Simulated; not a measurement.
Cs I, configuration [Xe] 5d1 (not the ground configuration). Calculated with a radial shooting solver on a logarithmic mesh with Libxc functionals: Dirac Kohn-Sham, BLYP, spin-unpolarised, spherical densities, finite nucleus; open shells fill j = l - 1/2 first; Fermi nuclear charge, rms radius 4.8041 fm.

Spin-orbit splittings of the eigenvalues, e(l+1/2) - e(l-1/2), with zeta = 2 splitting/(2l+1) and mean radii in bohr:

| shell | occ. | splitting (eV) | zeta (eV) | <r> j=l-1/2 | <r> j=l+1/2 |
|---|---|---|---|---|---|
| 2p | 6 | 352.4 | 234.9 | 0.09402 | 0.09991 |
| 3p | 6 | 67.52 | 45.01 | 0.2887 | 0.3005 |
| 3d | 10 | 14.34 | 5.735 | 0.2714 | 0.2751 |
| 4p | 6 | 13.80 | 9.202 | 0.7206 | 0.7483 |
| 4d | 10 | 2.289 | 0.9154 | 0.8310 | 0.8414 |
| 5p | 6 | 1.634 | 1.089 | 2.028 | 2.130 |
| 5d | 1 | 0.03224 | 0.01289 | 6.636 | 6.952 |

The run behind this took 0.15 s of wall time on one thread (processor not recorded).
